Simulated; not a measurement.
Breaking the O5–H6 bond in FGaH4O (SMILES O.[F][GaH2]) (multiplicity 1 held, fragments rigid). Energies count from the point at 0.974 Å.
Geometry at that point (charge 0, multiplicity 1):
```xyz
7

Ga     0.35456    -0.41926    -0.04570
H      0.62778    -1.19265     1.27827
H      1.26664    -0.18702    -1.29555
F     -1.41405    -0.28321    -0.43271
O      0.03842     1.62799     0.61154
H     -0.90847     1.59972     0.38588
H      0.44161     2.30195     0.05002
```

Restricted levels (R-, RO-) in cc, def2 and unpolarised 6-31G sets keep to the state of the molecule at rest. Unrestricted levels (U-) break spin symmetry where that is lower. Active spaces are followed from a long bond inwards. Curves can end on different states.

Correlated levels freeze the cores. Filled d and f shells under p-block atoms count as core.

The values were computed with an electronic-structure code (Gaussian basis) for Hartree–Fock, density functionals and correlated methods. Each number belongs to the level named beside it.

Energies in kJ/mol.

```
R (Å)  R-SCS-MP2/cc-pVDZ  U-CCSD/cc-pVDZ  SC-NEVPT2 on CASSCF(4,3)/cc-pVDZ  FIC-MRCISD+Q on CASSCF(4,3)/cc-pVDZ
-----  -----------------  --------------  --------------------------------  -----------------------------------
0.779                151             150                               161                                  150
0.876                 30              29                                37                                   30
0.974                  0               0                                 0                                    0
1.071                 17              18                                14                                   18
1.169                 58              60                                53                                   59
1.315                137             139                               130                                  137
1.461                218             221                               212                                  218
1.704                340             346                               336                                  337
1.948                438             443                               433                                  427
2.240                530             507                               502                                  491
2.629                610             522                               531                                  518
3.116                635             521                               534                                  521
```

Doubts at one or more of the structures used: a restricted determinant that unrestricted orbitals would lower (R-SCS-MP2/cc-pVDZ); a spin-contaminated determinant (U-CCSD/cc-pVDZ); T1 above 0.05 (U-CCSD/cc-pVDZ); active orbitals that take no part (SC-NEVPT2 on CASSCF(4,3)/cc-pVDZ, FIC-MRCISD+Q on CASSCF(4,3)/cc-pVDZ).

The program is a quantum-chemistry and plane-wave code.
